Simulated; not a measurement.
Reactions of Cl$_{2}$GaHSe, SMILES `[Cl][Ga]([Cl])[SeH]`.

Program: an electronic-structure code. Geometries: PBE0-D4/def2-TZVP. ΔE: electronic, gas phase. CCSD(T)/CBS is the MP2 limit (def2-TZVPP, def2-QZVPP) plus CCSD(T) − MP2 in def2-TZVPP, frozen cores. This one scheme is used for every species, atoms too. Functionals use def2-TZVPP. Open shells (•) are unrestricted, without spin–orbit coupling. Spin–orbit coupling would lower the free atoms: a little for Cl; clearly for Ga, Se. Elements past krypton have def2 core potentials. Bonds to Ga, Se, Sn, Te are less sure, by a few kJ/mol each and by 10 to 20 or more in all where they break to atoms, as the def2 sets lack core-valence functions. Scalar relativity is left out up to krypton. Each species was taken in one conformer, which may not be the lowest.

| reaction | MP2/CBS(def2) (eV) | PBE0-D4 (eV) | HF/CBS(def2) (eV) | PBE-D4 (eV) | CCSD(T)/CBS(def2) (eV) |
| --- | --- | --- | --- | --- | --- |
| `[Cl][Ga]([Cl])[SeH]` + `CC(F)[TeH]` → `CC([SeH])[TeH]` + `[F][Ga]([Cl])[Cl]` | -0.26 | 0.04 | 0.02 | 0.04 | -0.12 |
| `[Cl][Ga]([Cl])[SeH]` + `CC(F)=C=N` → `CC([SeH])=C=N` + `[F][Ga]([Cl])[Cl]` | -0.52 | -0.28 | -0.37 | -0.28 | -0.37 |
| `[Cl][Ga]([Cl])[SeH]` + `C[Si](C)(C)[GaH2]` → `C[Si](C)(C)[Ga]([Cl])[Cl]` + `[GaH2][SeH]` | -0.51 | -0.51 | -0.46 | -0.54 | -0.50 |
| `[Cl][Ga]([Cl])[SeH]` + CH₃NH₂ → `C[NH][Ga]([Cl])[Cl]` + H₂Se | 0.60 | 0.67 | 0.64 | 0.66 | 0.58 |
| `[Cl][Ga]([Cl])[SeH]` + `[CH3][Al]([OH])[SiH3]` → `[CH3][Al]([OH])[SeH]` + `[SiH3][Ga]([Cl])[Cl]` | -0.53 | -0.45 | -0.50 | -0.44 | -0.50 |
| `[Cl][Ga]([Cl])[SeH]` + `C[N](C)[SnH2][OH]` → `[OH][SnH2][SeH]` + `C[N](C)[Ga]([Cl])[Cl]` | -0.34 | -0.32 | -0.33 | -0.31 | -0.33 |
| `[Cl][Ga]([Cl])[SeH]` → 2 Cl• + Ga• + H• + Se• | 14.53 | 13.89 | 9.93 | 14.04 | 14.01 |
| `[Cl][Ga]([Cl])[SeH]` + H₂ → H₂Se + `[Cl][GaH][Cl]` | 0.98 | 0.85 | 0.64 | 0.87 | 0.87 |
| `[Cl][Ga]([Cl])[SeH]` + `C=CCC` → `C=[CH][Ga]([Cl])[Cl]` + `CC[SeH]` | 1.12 | 1.19 | 1.23 | 1.14 | 1.11 |
| `[Cl][Ga]([Cl])[SeH]` + `CC(C)(C)O` → `CC(C)(C)[O][Ga]([Cl])[Cl]` + H₂Se | 0.53 | 0.60 | 0.59 | 0.56 | 0.51 |

Largest T1 diagnostic: 0.013, for `CC(F)=C=N`.

Wall times of runs on species here (2 to 17 atoms): PBE-D4/def2-TZVPP single point (25 runs), 0.1 to 12 s each on 2 to 4 threads, plus one NVIDIA H100 GPU for 4 of the runs; PBE0-D4/def2-TZVP vibrational analysis (20 runs), 0.15 s to 4.3 min each on 2 to 4 threads, plus one NVIDIA H100 GPU for 2 of the runs. They ran on various AMD EPYC, Arm Neoverse and Intel Xeon processors (where recorded). Some hosts and some GPUs were shared with other jobs. The program was a development build.
